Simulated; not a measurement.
Program: an electronic-structure code.

Input:

```yaml
crystal:
  periodic: [false, false, false]
  atoms:
    - { symbol: Si, position_ang: [0.0127, 0.8526, 0.3615] }
    - { symbol: C, position_ang: [1.167, -0.8834, 0.9657] }
    - { symbol: O, position_ang: [-0.3836, 0.6996, -1.2191] }
    - { symbol: C, position_ang: [-1.3559, -0.0478, -1.8832] }
    - { symbol: H, position_ang: [0.9491, 1.9087, 0.0805] }
    - { symbol: H, position_ang: [-1.2397, 0.6421, 1.0629] }
    - { symbol: H, position_ang: [0.9652, 0.2197, 1.8146] }
    - { symbol: H, position_ang: [0.6407, 1.0941, 2.1172] }
    - { symbol: H, position_ang: [0.7767, -1.5147, 1.7643] }
    - { symbol: H, position_ang: [2.2417, -0.7402, 1.0791] }
    - { symbol: H, position_ang: [1.066, -1.4925, 0.0625] }
    - { symbol: H, position_ang: [-0.925, -0.9884, -2.2388] }
    - { symbol: H, position_ang: [-1.7145, 0.5261, -2.7408] }
    - { symbol: H, position_ang: [-2.2006, -0.2757, -1.2267] }
magnetization:
  spin_polarized: true
basis:
  gaussian: { orbitals: STO-3G }
hamiltonian:
  xc: r2scanh
  dispersion: d4
md:
  timestep: 0.5
  n_steps: 25
  ensemble: nvt_langevin
  initial_velocities: maxwell_boltzmann
  seed: 385671
```

Launched with:

```bash
$ dft run input.yaml --threads 1 --pin off --max-ram 2048MiB --backend cpu --events-out ev --progress --plain --runs-dir out
```

Task: What does the program answer?

Result: The input was rejected before any iteration.

```
Error: invalid value for `md.temperature`: is required — the nvt_* ensembles, npt_langevin and the maxwell_boltzmann velocity draw need a target temperature in K
```

Run time: the r2SCANh-D4/STO-3G dynamics run behind this (14 atoms in its input) lasted 0.03 s of wall time on one thread of Intel Xeon Platinum 8259CL (Skylake/Cascade Lake). The host was shared with other jobs. The program was a development build.
